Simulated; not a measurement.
The same ligand exchange along the group B, Al, Ga, In.

Computed with an electronic-structure code on PBE0-D4/def2-TZVP structures; ΔE is electronic, products minus reactants. CCSD(T)/CBS is the MP2 limit (def2-TZVPP, def2-QZVPP) plus CCSD(T) − MP2 in def2-TZVPP, frozen cores. This one scheme is used for every species. Elements past krypton have def2 core potentials. For Ga, In outer-core shells are correlated without core-valence functions, which leaves a few kJ/mol of doubt a bond. Scalar relativity is left out up to krypton. One conformer a species, not always the lowest.

Task: Order these by ΔE at CCSD(T)/CBS, lowest first. (Estimate.)
A. `CB(F)F` + `O[SiH3]` → `FB(F)O[SiH3]` + CH₄
B. `[CH3][Ga]([F])[F]` + `O[SiH3]` → `[F][Ga]([F])[O][SiH3]` + CH₄
C. `[CH3][In]([F])[F]` + `O[SiH3]` → `[F][In]([F])[O][SiH3]` + CH₄
D. `[CH3][Al]([F])[F]` + `O[SiH3]` → `[F][Al]([F])[O][SiH3]` + CH₄

Result: D (-150.9 kJ/mol), A (-122.1 kJ/mol), B (-52.1 kJ/mol), C (-29.1 kJ/mol).

Largest T1 diagnostic: 0.017, for `[F][In]([F])[O][SiH3]`.

Wall times of runs on species here (5 to 8 atoms): PBE0-D4/def2-TZVPP single point (10 runs), 0.25 to 4.8 s each; PBE0-D4/def2-TZVP vibrational analysis (10 runs), 1.7 s to 2.2 min each. They ran on 2 to 4 threads of Arm Neoverse V1 or Arm Neoverse V2 (where recorded). Some hosts were shared, and the program was a development build.
